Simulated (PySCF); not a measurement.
Intended: I4Sn (SMILES [I][Sn]([I])([I])[I]), singlet, geometry from GFN2-xTB (such geometries of metal compounds can be far from the true shape) (core potentials on I, Sn), DF-M062X/def2-SVP in PySCF.

The PySCF input:
```python
from pyscf import gto, scf, dft

mol = gto.Mole()
mol.atom = '''
    I    -1.651702   -0.644434   -2.090480
    Sn    0.000000   -0.000000   -0.000000
    I     0.584527    2.676556   -0.088889
    I     2.319478   -1.448511   -0.188047
    I    -1.252303   -0.583610    2.367416
'''
mol.basis = 'def2-svp'
mol.ecp = {'I': 'def2-svp', 'Sn': 'def2-svp'}
mol.charge = 1
mol.spin = 0
mol.verbose = 3
mol.build()

mf = dft.RKS(mol)
mf.xc = 'm062x'
mf = mf.density_fit(auxbasis='def2-universal-jkfit')
mf.kernel()
```

Output, abridged:

```
Traceback (most recent call last):
  File "input.py", line 16, in <module>
  File "site-packages/pyscf/gto/mole.py", line 2604, in build
  File "site-packages/pyscf/gto/mole.py", line 2392, in nelec
RuntimeError: Electron number 121 and spin 0 are not consistent
Note mol.spin = 2S = Nalpha - Nbeta, not 2S+1
```

Task: Diagnose this run.

Result: The charge was typed as 1. The run stops with an error: `RuntimeError: Electron number 121 and spin 0 are not consistent`. Mend: charge=0.
```diff
 mol.ecp = {'I': 'def2-svp', 'Sn': 'def2-svp'}
-mol.charge = 1
+mol.charge = 0
 mol.spin = 0
```
The mended run converges to -1404.91722 Eh.
